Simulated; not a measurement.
Born–Oppenheimer molecular dynamics of CH4BFSi (8 atoms, charge 0, multiplicity 1). It starts from a relaxed structure.

All numbers below come from UKS BHLYP-D4/6-31G.

```json
{"ensemble": "NVT, Langevin thermostat", "time step": "0.5 fs", "steps asked": "166", "set temperature": "1500 K", "friction": "0.02 /fs", "seed": "244809"}
```

First frame:

```xyz
8
Properties=species:S:1:pos:R:3
B -0.077 1.672 -0.312
Si 0.526 -0.193 -0.402
C -0.251 -1.466 0.543
F -1.313 -1.212 1.386
H -0.985 1.946 0.393
H 0.455 2.512 -0.952
H 1.635 -0.749 -1.214
H 0.010 -2.511 0.557
```

(1) What does the run give?

(2) What happens to the structure?

(3) How do temperature and energy run in time?

Results:

(1) The run went to its last step.

* steps done: 166
* time covered: 83 fs
* mean temperature over the second half: 1240 K
* spread of the potential energy over the second half: 26.1 meV per atom
* mean potential energy of the second half above the start: 108.8 meV per atom

The mean temperature of the second half is 17 % below the set value. A run of 0.083 ps of so small a system gives no equilibrium averages. Limits of this set-up: no polarisation functions.

(2) The same pairs are bonded in the first frame and the last. Pairs count as bonded within 1.25 times the sum of covalent radii (0.12 Å more for H–H). This is one draw of velocities; another would differ in detail.

(3) 
```json
{"time (fs)": "0.0", "T (K)": "1312", "potential energy less start (eV)": "0.000"}
{"time (fs)": "2.5", "T (K)": "1030", "potential energy less start (eV)": "0.467"}
{"time (fs)": "5.0", "T (K)": "934", "potential energy less start (eV)": "0.737"}
{"time (fs)": "7.5", "T (K)": "1255", "potential energy less start (eV)": "0.587"}
{"time (fs)": "10.0", "T (K)": "1107", "potential energy less start (eV)": "0.894"}
{"time (fs)": "12.5", "T (K)": "1271", "potential energy less start (eV)": "0.611"}
{"time (fs)": "15.0", "T (K)": "976", "potential energy less start (eV)": "0.887"}
{"time (fs)": "17.5", "T (K)": "960", "potential energy less start (eV)": "0.988"}
{"time (fs)": "20.0", "T (K)": "1464", "potential energy less start (eV)": "0.760"}
{"time (fs)": "22.5", "T (K)": "1102", "potential energy less start (eV)": "1.058"}
{"time (fs)": "25.0", "T (K)": "1114", "potential energy less start (eV)": "0.968"}
{"time (fs)": "27.5", "T (K)": "982", "potential energy less start (eV)": "1.057"}
{"time (fs)": "30.0", "T (K)": "900", "potential energy less start (eV)": "1.116"}
{"time (fs)": "32.5", "T (K)": "954", "potential energy less start (eV)": "0.910"}
{"time (fs)": "35.0", "T (K)": "845", "potential energy less start (eV)": "1.061"}
{"time (fs)": "37.5", "T (K)": "1107", "potential energy less start (eV)": "0.691"}
{"time (fs)": "40.0", "T (K)": "915", "potential energy less start (eV)": "0.816"}
{"time (fs)": "42.5", "T (K)": "1094", "potential energy less start (eV)": "0.897"}
{"time (fs)": "45.0", "T (K)": "995", "potential energy less start (eV)": "0.758"}
{"time (fs)": "47.5", "T (K)": "1140", "potential energy less start (eV)": "0.666"}
{"time (fs)": "50.0", "T (K)": "1498", "potential energy less start (eV)": "0.544"}
{"time (fs)": "52.5", "T (K)": "1657", "potential energy less start (eV)": "0.490"}
{"time (fs)": "55.0", "T (K)": "1187", "potential energy less start (eV)": "0.679"}
{"time (fs)": "57.5", "T (K)": "1125", "potential energy less start (eV)": "0.904"}
{"time (fs)": "60.0", "T (K)": "959", "potential energy less start (eV)": "1.050"}
{"time (fs)": "62.5", "T (K)": "1198", "potential energy less start (eV)": "1.025"}
{"time (fs)": "65.0", "T (K)": "981", "potential energy less start (eV)": "1.228"}
{"time (fs)": "67.5", "T (K)": "853", "potential energy less start (eV)": "1.230"}
{"time (fs)": "70.0", "T (K)": "1302", "potential energy less start (eV)": "0.898"}
{"time (fs)": "72.5", "T (K)": "1285", "potential energy less start (eV)": "0.999"}
{"time (fs)": "75.0", "T (K)": "1562", "potential energy less start (eV)": "0.633"}
{"time (fs)": "77.5", "T (K)": "1369", "potential energy less start (eV)": "1.019"}
{"time (fs)": "80.0", "T (K)": "1372", "potential energy less start (eV)": "0.937"}
{"time (fs)": "82.5", "T (K)": "1483", "potential energy less start (eV)": "0.866"}
```

The run took 3.9 min on 1 thread of Intel(R) Xeon(R) 6975P-C (Granite Rapids), on a shared host, peak memory 0.16 GiB.
